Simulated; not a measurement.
The numbers below are computed, except where a source is named.
All-electron atom: Ni+ in [Ar] 3d9.

Code: a radial shooting solver on a logarithmic mesh with Libxc functionals. Model: scalar-relativistic Kohn-Sham, r2SCAN, spin-polarised, spherical densities, finite nucleus; open shells are filled with parallel spins first; meta-GGA in the generalised Kohn-Sham scheme; Fermi nuclear charge, rms radius 3.7757 fm.

Energy parts (eV):
total: -41376.103
kinetic: 41951.200
electron-nucleus: -99221.356
Hartree: 17623.623
exchange-correlation: -1729.571

Orbitals (lengths in bohr, moments of r in powers of bohr; r(max) is where P^2 peaks):
| orbital | occ. | eigenvalue (eV) | r(max) |
|---|---|---|---|
| 1s down | 1 | -8241.795 | 0.03540 |
| 1s up | 1 | -8241.791 | 0.03540 |
| 2s up | 1 | -994.4649 | 0.2043 |
| 2s down | 1 | -993.7803 | 0.2043 |
| 2p up | 3 | -854.2181 | 0.1649 |
| 2p down | 3 | -853.6999 | 0.1648 |
| 3s up | 1 | -118.5093 | 0.6399 |
| 3s down | 1 | -117.1029 | 0.6403 |
| 3p up | 3 | -77.5235 | 0.6491 |
| 3p down | 3 | -76.1322 | 0.6496 |
| 3d up | 5 | -13.4795 | 0.6412 |
| 3d down | 4 | -12.2520 | 0.6441 |

The highest occupied level is 3d down at -12.252 eV. The electron density at the nucleus is 1.975e+04 e/bohr^3 (large components only). Spin moment in Bohr magnetons: 1.

Run time: the calculation behind this needed 0.21 s on one thread (processor not recorded).
